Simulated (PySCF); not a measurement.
B2(mu-H)2(H)4 (B₂H₆), SMILES B.B (of the two monomers; the molecule is their bridged dimer), neutral, multiplicity 1.

Coordinates come from a PBE0-D3(BJ)/def2-TZVP optimisation. The isomer is the one that the SMILES or the coordinates give; other isomers of the formula were not compared.

All values below come from PySCF with PBE0-D3(BJ)/def2-TZVP.

No scaling factor is applied to the harmonic values.

```json
[
 {"mode": "1", "ν (cm⁻¹)": "328", "IR (km/mol)": "17.7", "Raman (Å⁴/amu)": "0.0", "depolarisation": "–", "moving atoms (share of kinetic energy)": "H 100 %"},
 {"mode": "2", "ν (cm⁻¹)": "828", "IR (km/mol)": "0.0", "Raman (Å⁴/amu)": "19.0", "depolarisation": "0.17", "moving atoms (share of kinetic energy)": "B 84 %, H 16 %"},
 {"mode": "3", "ν (cm⁻¹)": "848", "IR (km/mol)": "0.0", "Raman (Å⁴/amu)": "0.0", "depolarisation": "–", "moving atoms (share of kinetic energy)": "H 100 %"},
 {"mode": "4", "ν (cm⁻¹)": "902", "IR (km/mol)": "0.0", "Raman (Å⁴/amu)": "0.1", "depolarisation": "0.75", "moving atoms (share of kinetic energy)": "H 65 %, B 35 %"},
 {"mode": "5", "ν (cm⁻¹)": "911", "IR (km/mol)": "0.0", "Raman (Å⁴/amu)": "0.0", "depolarisation": "–", "moving atoms (share of kinetic energy)": "H 90 %, B 10 %"},
 {"mode": "6", "ν (cm⁻¹)": "930", "IR (km/mol)": "0.0", "Raman (Å⁴/amu)": "1.0", "depolarisation": "0.75", "moving atoms (share of kinetic energy)": "H 68 %, B 32 %"},
 {"mode": "7", "ν (cm⁻¹)": "980", "IR (km/mol)": "21.2", "Raman (Å⁴/amu)": "0.0", "depolarisation": "–", "moving atoms (share of kinetic energy)": "H 89 %, B 11 %"},
 {"mode": "8", "ν (cm⁻¹)": "991", "IR (km/mol)": "0.0", "Raman (Å⁴/amu)": "8.1", "depolarisation": "0.75", "moving atoms (share of kinetic energy)": "H 100 %"},
 {"mode": "9", "ν (cm⁻¹)": "1181", "IR (km/mol)": "61.5", "Raman (Å⁴/amu)": "0.0", "depolarisation": "–", "moving atoms (share of kinetic energy)": "H 89 %, B 11 %"},
 {"mode": "10", "ν (cm⁻¹)": "1189", "IR (km/mol)": "0.0", "Raman (Å⁴/amu)": "7.6", "depolarisation": "0.70", "moving atoms (share of kinetic energy)": "H 90 %, B 10 %"},
 {"mode": "11", "ν (cm⁻¹)": "1725", "IR (km/mol)": "404.5", "Raman (Å⁴/amu)": "0.0", "depolarisation": "–", "moving atoms (share of kinetic energy)": "H 94 %"},
 {"mode": "12", "ν (cm⁻¹)": "1897", "IR (km/mol)": "0.0", "Raman (Å⁴/amu)": "3.7", "depolarisation": "0.75", "moving atoms (share of kinetic energy)": "H 96 %"},
 {"mode": "13", "ν (cm⁻¹)": "2043", "IR (km/mol)": "3.9", "Raman (Å⁴/amu)": "0.0", "depolarisation": "–", "moving atoms (share of kinetic energy)": "H 89 %, B 11 %"},
 {"mode": "14", "ν (cm⁻¹)": "2193", "IR (km/mol)": "0.0", "Raman (Å⁴/amu)": "78.8", "depolarisation": "0.05", "moving atoms (share of kinetic energy)": "H 99 %"},
 {"mode": "15", "ν (cm⁻¹)": "2606", "IR (km/mol)": "139.7", "Raman (Å⁴/amu)": "0.0", "depolarisation": "–", "moving atoms (share of kinetic energy)": "H 96 %"},
 {"mode": "16", "ν (cm⁻¹)": "2620", "IR (km/mol)": "0.0", "Raman (Å⁴/amu)": "266.8", "depolarisation": "0.10", "moving atoms (share of kinetic energy)": "H 95 %"},
 {"mode": "17", "ν (cm⁻¹)": "2699", "IR (km/mol)": "0.0", "Raman (Å⁴/amu)": "108.2", "depolarisation": "0.75", "moving atoms (share of kinetic energy)": "H 88 %, B 12 %"},
 {"mode": "18", "ν (cm⁻¹)": "2715", "IR (km/mol)": "157.5", "Raman (Å⁴/amu)": "0.0", "depolarisation": "–", "moving atoms (share of kinetic energy)": "H 88 %, B 12 %"}
]
```
